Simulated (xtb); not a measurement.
Method: GFN2-xTB (xtb 6.7.1).

```
xtb start.xyz --ohess tight --gfn 2 --chrg 0 --uhf 0 --iterations 400

# start.xyz
6

B      1.523821    -0.391451     0.158250
C      0.141835     0.206256     0.021927
B     -1.401040    -0.032507     0.196578
O     -0.737483     1.211727    -0.290437
H      2.710574    -0.149680     0.002891
H     -2.237706    -0.844344    -0.089210
```

Output:

```
[...]
          :  unpaired electrons                  0          :
          ...................................................

 iter      E             dE          RMSdq      gap      omega  full diag
   1     -9.7455716 -0.974557E+01  0.994E-05    2.84       0.0  T
   2     -9.7455716  0.153708E-10  0.802E-05    2.84     509.3  T
   3     -9.7455716 -0.332427E-10  0.543E-05    2.84     751.4  T

   *** convergence criteria satisfied after 3 iterations ***

         #    Occupation            Energy/Eh            Energy/eV
      -------------------------------------------------------------
         1        2.0000           -0.6890130             -18.7490
       ...           ...                  ...                  ...
         3        2.0000           -0.5481551             -14.9161
         4        2.0000           -0.5137658             -13.9803
         5        2.0000           -0.5019582             -13.6590
         6        2.0000           -0.4787981             -13.0288
         7        2.0000           -0.4526685             -12.3177
         8        2.0000           -0.4029737             -10.9655
         9        2.0000           -0.3475419              -9.4571 (HOMO)
        10                         -0.2432778              -6.6199 (LUMO)
        11                         -0.2176236              -5.9218
        12                         -0.1203831              -3.2758
        13                          0.0071748               0.1952
        14                          0.0825763               2.2470
       ...                                ...                  ...
        18                          1.1063104              30.1042
      -------------------------------------------------------------
                  HL-Gap            0.1042641 Eh            2.8372 eV
             Fermi-level           -0.2954098 Eh           -8.0385 eV


         :::::::::::::::::::::::::::::::::::::::::::::::::::::
         ::                     SUMMARY                     ::
         :::::::::::::::::::::::::::::::::::::::::::::::::::::
         :: total energy              -9.618615541631 Eh    ::
         :: gradient norm              0.000223778886 Eh/a0 ::
         :: HOMO-LUMO gap              2.837170444691 eV    ::
         ::.................................................::
         :: SCC energy                -9.745571751205 Eh    ::
         :: -> isotropic ES            0.054038302706 Eh    ::
         :: -> anisotropic ES          0.002986428637 Eh    ::
         :: -> anisotropic XC         -0.002037438319 Eh    ::
         :: -> dispersion             -0.002278962535 Eh    ::
         :: repulsion energy           0.126956209574 Eh    ::
         :: add. restraining           0.000000000000 Eh    ::
         :: total charge               0.000000000000 e     ::
         :::::::::::::::::::::::::::::::::::::::::::::::::::::

           -------------------------------------------------
          |                Numerical Hessian                |
           -------------------------------------------------
step length          :   0.00500
SCC accuracy         :   0.30000
Hessian scale factor :   1.00000
frozen atoms in %    :   0.00000    0
RMS gradient         :   0.00022
estimated CPU  time      0.00 min
estimated wall time      0.00 min

writing file <hessian>.

 projected vibrational frequencies (cm⁻¹)
eigval :       -0.00    -0.00    -0.00     0.00     0.00     0.00
eigval :      239.33   289.45   536.25   576.18   660.03   703.55
eigval :      772.03   927.07  1335.95  1818.86  2826.63  2888.52
           -------------------------------------------------
          |                Property Printout                |
           -------------------------------------------------

    * Orbital Energies and Occupations

         #    Occupation            Energy/Eh            Energy/eV
      -------------------------------------------------------------
         1        2.0000           -0.6890131             -18.7490
         2        2.0000           -0.5813670             -15.8198
         3        2.0000           -0.5481551             -14.9161
         4        2.0000           -0.5137659             -13.9803
         5        2.0000           -0.5019583             -13.6590
         6        2.0000           -0.4787980             -13.0288
         7        2.0000           -0.4526684             -12.3177
         8        2.0000           -0.4029737             -10.9655
         9        2.0000           -0.3475419              -9.4571 (HOMO)
        10                         -0.2432776              -6.6199 (LUMO)
        11                         -0.2176235              -5.9218
        12                         -0.1203830              -3.2758
        13                          0.0071748               0.1952
        14                          0.0825764               2.2470
        15                          0.2368522               6.4451
        16                          0.3136898               8.5359
        17                          0.8215270              22.3549
        18                          1.1063104              30.1042
      -------------------------------------------------------------
                  HL-Gap            0.1042643 Eh            2.8372 eV
             Fermi-level           -0.2954098 Eh           -8.0385 eV

     #   Z          covCN         q      C6AA      α(0)
     1   5 B        1.854     0.169    38.848    13.127
     2   6 C        2.653    -0.102    30.559     9.044
     3   5 B        2.638     0.351    16.625     6.881
     4   8 O        1.629    -0.303    19.075     5.895
     5   1 H        0.946    -0.060     4.332     3.254
     6   1 H        0.945    -0.054     4.189     3.199

 Mol. C6AA /au·bohr⁶  :        582.968653
 Mol. C8AA /au·bohr⁸  :      16329.991698
 Mol. α(0) /au        :         41.400883

Wiberg/Mayer (AO) data.
largest (>0.10) Wiberg bond orders for each atom

 ---------------------------------------------------------------------------
     #   Z sym  total        # sym  WBO       # sym  WBO       # sym  WBO
 ---------------------------------------------------------------------------
     1   5 B    3.344 --     2 C    2.075     5 H    0.986     4 O    0.152
                             3 B    0.121
     2   6 C    3.768 --     1 B    2.075     3 B    0.866     4 O    0.809
     3   5 B    3.315 --     4 O    1.355     6 H    0.971     2 C    0.866
                             1 B    0.121
     4   8 O    2.326 --     3 B    1.355     2 C    0.809     1 B    0.152
     5   1 H    0.996 --     1 B    0.986
     6   1 H    0.997 --     3 B    0.971
 ---------------------------------------------------------------------------

Topologies differ in total number of bonds
Writing topology from bond orders to xtbtopo.mol

molecular dipole:
                 x           y           z       tot (Debye)
 q only:        0.031      -0.633       0.144
   full:       -0.051      -0.477       0.106       1.249
molecular quadrupole (traceless):
                xx          xy          yy          xz          yz          zz
 q only:        1.028       1.558      -1.585      -0.344       0.549       0.557
  q+dip:        4.838       1.390      -3.547      -0.181       0.569      -1.291
   full:        1.690       1.567      -2.220      -0.329       0.694       0.529

           -------------------------------------------------
          |                Geometry Summary                 |
           -------------------------------------------------

      molecular mass/u    :       51.6480784
   center of mass at/Å    :       -0.1617608       0.3314739      -0.0788901
  moments of inertia/u·Å² :        0.1385195E+02   0.6973900E+02   0.8359093E+02
rotational constants/cm⁻¹ :        0.1216986E+01   0.2417246E+00   0.2016682E+00

 * 5 selected distances

     #   Z          #   Z                                           value/Å
     1   5 B        2   6 C                                       1.3581680
     2   6 C        3   5 B                                       1.5043907 (max)
     3   5 B        4   8 O                                       1.3118949
     1   5 B        5   1 H                                       1.1435253 (min)
     3   5 B        6   1 H                                       1.1494254

 * 3 distinct bonds (by element types)

   Z      Z             #   av. dist./Å        max./Å        min./Å
   1 H    5 B           2     1.1464753     1.1494254     1.1435253
   5 B    6 C           2     1.4312793     1.5043907     1.3581680
   5 B    8 O           1     1.3118949     1.3118949     1.3118949

           -------------------------------------------------
          |               Frequency Printout                |
           -------------------------------------------------
 projected vibrational frequencies (cm⁻¹)
eigval :       -0.00    -0.00    -0.00     0.00     0.00     0.00
eigval :      239.33   289.45   536.25   576.18   660.03   703.55
eigval :      772.03   927.07  1335.95  1818.86  2826.63  2888.52
 reduced masses (amu)
   1: 11.41   2: 14.58   3: 11.57   4: 11.34   5: 11.31   6:  8.85   7:  9.32   8: 11.18
Molecule has the following symmetry elements: (sigma)
It seems to be the Cs point group
   9:  2.47  10:  4.19  11:  3.97  12:  5.27  13: 11.58  14: 10.82  15: 11.71  16: 10.94
  17:  2.11  18:  2.35
 IR intensities (km·mol⁻¹)
   1:  0.35   2:  1.14   3:  0.42   4:  0.49   5:  0.37   6:  2.80   7:  2.80   8:  0.82
   9:  7.67  10:106.08  11: 69.14  12:  2.42  13: 30.82  14:231.21  15:101.69  16: 57.62
  17: 84.84  18: 91.04
 Raman intensities (Ä⁴*amu⁻¹)
   1:  0.00   2:  0.00   3:  0.00   4:  0.00   5:  0.00   6:  0.00   7:  0.00   8:  0.00
   9:  0.00  10:  0.00  11:  0.00  12:  0.00  13:  0.00  14:  0.00  15:  0.00  16:  0.00
  17:  0.00  18:  0.00
 output can be read by thermo (or use thermo option).
 writing <g98.out> molden fake output.
 recommended (thermochemical) frequency scaling factor: 1.0
           -------------------------------------------------
          |             Thermodynamic Functions             |
           -------------------------------------------------

cs  symmetry found (for desy threshold:  0.10E+00) used in thermo

          ...................................................
          :                      SETUP                      :
          :.................................................:
          :  # frequencies                          12      :
          :  # imaginary freq.                       0      :
          :  linear?                             false      :
          :  only rotor calc.                    false      :
          :  symmetry                               cs      :
          :  rotational number                       1      :
          :  scaling factor                  1.0000000      :
          :  rotor cutoff                   50.0000000 cm⁻¹ :
          :  imag. cutoff                  -20.0000000 cm⁻¹ :
          :.................................................:

    mode    ω/cm⁻¹     T·S(HO)/kcal·mol⁻¹    T·S(FR)/kcal·mol⁻¹   T·S(vib)
   ------------------------------------------------------------------------
       1    239.33    -0.53901 ( 99.81%)    -0.59231 (  0.19%)    -0.53911
       2    289.45    -0.44041 ( 99.91%)    -0.53605 (  0.09%)    -0.44050
   ------------------------------------------------------------------------

   temp. (K)  partition function   enthalpy   heat capacity  entropy
                                   cal/mol     cal/K/mol   cal/K/mol   J/K/mol
 298.15  VIB   2.51                 1063.623      8.772      5.394
         ROT  0.217E+05              888.752      2.981     22.825
         INT  0.544E+05             1952.375     11.753     28.219
         TR   0.359E+27             1481.254      4.968     37.731
         TOT                        3433.6294    16.7214    65.9500   275.9349

       T/K    H(0)-H(T)+PV         H(T)/Eh          T*S/Eh         G(T)/Eh
   ------------------------------------------------------------------------
    298.15    0.547184E-02    0.363953E-01    0.313350E-01    0.506035E-02
   ------------------------------------------------------------------------

         :::::::::::::::::::::::::::::::::::::::::::::::::::::
         ::                  THERMODYNAMIC                  ::
         :::::::::::::::::::::::::::::::::::::::::::::::::::::
         :: total free energy          -9.613555187894 Eh   ::
         ::.................................................::
         :: total energy               -9.618615541635 Eh   ::
         :: zero point energy           0.030923497596 Eh   ::
         :: G(RRHO) w/o ZPVE           -0.025863143856 Eh   ::
         :: G(RRHO) contrib.            0.005060353741 Eh   ::
         :::::::::::::::::::::::::::::::::::::::::::::::::::::

optimized geometry written to: xtbopt.xyz

           -------------------------------------------------
          | TOTAL ENERGY               -9.618615541635 Eh   |
          | TOTAL ENTHALPY             -9.582220207335 Eh   |
          | TOTAL FREE ENERGY          -9.613555187894 Eh   |
          | GRADIENT NORM               0.000223918756 Eh/α |
          | HOMO-LUMO GAP               2.837176058608 eV   |
           -------------------------------------------------

------------------------------------------------------------------------
```

Cost: very roughly 0.17 core-seconds.
